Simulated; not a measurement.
```yaml
crystal:
  periodic: [false, false, false]
  atoms:
    - {symbol: Ti, position_ang: [-2.072722, -1.214181, 1.503315]}
    - {symbol: Ti, position_ang: [2.547626, 0.755992, 1.595660]}
    - {symbol: Ti, position_ang: [0.069849, -0.703992, -3.025966]}
    - {symbol: Se, position_ang: [-4.302573, -0.049725, -2.286959]}
    - {symbol: Se, position_ang: [1.771799, -3.730138, 0.221759]}
    - {symbol: Se, position_ang: [2.715192, 2.889661, -2.376209]}
    - {symbol: Se, position_ang: [-0.729189, 2.052401, 4.368381]}
basis:
  gaussian: {orbitals: cc-pVTZ-DK}
total_charge: 1
magnetization: {spin_polarized: true, initial_magnetization: 1}
hamiltonian: {xc: {name: wB97X-V}}
scf: {lower_state_search: full}
```

```sh
$ dft run in.yaml --threads 4 --pin off --events-out ev --progress --plain --max-ram 6963MiB
```

Q: Does this run fit into the memory that it is given?

A: No. It has 376 basis functions, and the program plans for 11 GiB where 7 GiB are given.

Time and hardware: the run behind this (7 atoms in its input) lasted 12 s of wall time on 4 threads of Arm Neoverse V1. The host was shared with other jobs. The program was a development build.
